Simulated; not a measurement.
The numbers below are computed, except where a source is named.
Ionisation of the seaborgium ion Sg3+, [Rn] 5f14 6d3, to [Rn] 5f14 6d2 as the strength of local exchange is varied. Code: a radial shooting solver on a logarithmic mesh with Libxc functionals. Model: Dirac Kohn-Sham, Slater X-alpha exchange (alpha = 2/3 is LDA exchange), no correlation, spin-unpolarised, spherical densities, point nucleus; open shells fill j = l - 1/2 first.

alpha	E(Sg3+) (hartree)	exchange (hartree)	IE (eV)	-e of the level emptied (eV)	<r> of it (bohr)
0.616	-40749.6367	-551.8244	33.481	27.971 (6d3/2)	1.969
0.625	-40757.6999	-560.0022	33.622	28.104 (6d3/2)	1.966
0.667	-40795.3501	-598.2091	34.284	28.727 (6d3/2)	1.948
0.732	-40853.6897	-657.4814	35.326	29.708 (6d3/2)	1.921
0.774	-40891.4321	-695.8724	36.009	30.353 (6d3/2)	1.904
0.833	-40944.5123	-749.9246	36.983	31.274 (6d3/2)	1.881
0.853	-40962.5218	-768.2796	37.316	31.590 (6d3/2)	1.873
0.858	-40967.0255	-772.8710	37.400	31.670 (6d3/2)	1.871

NIST Atomic Spectra Database: 35.5 +/- 0.5 eV (semi-empirical). The Delta-SCF value meets it near alpha = 0.74. Spin polarisation and multiplet splitting are left out, so open shells lie too high by an amount that depends on their filling.

Beside tabulated values, note that spin-unpolarised runs miss the spin-polarisation part of the exchange energy of open shells.

Run times: 16 timed runs behind this took 0.17 to 0.18 s of wall time each (median 0.18 s), on one thread (processor not recorded).
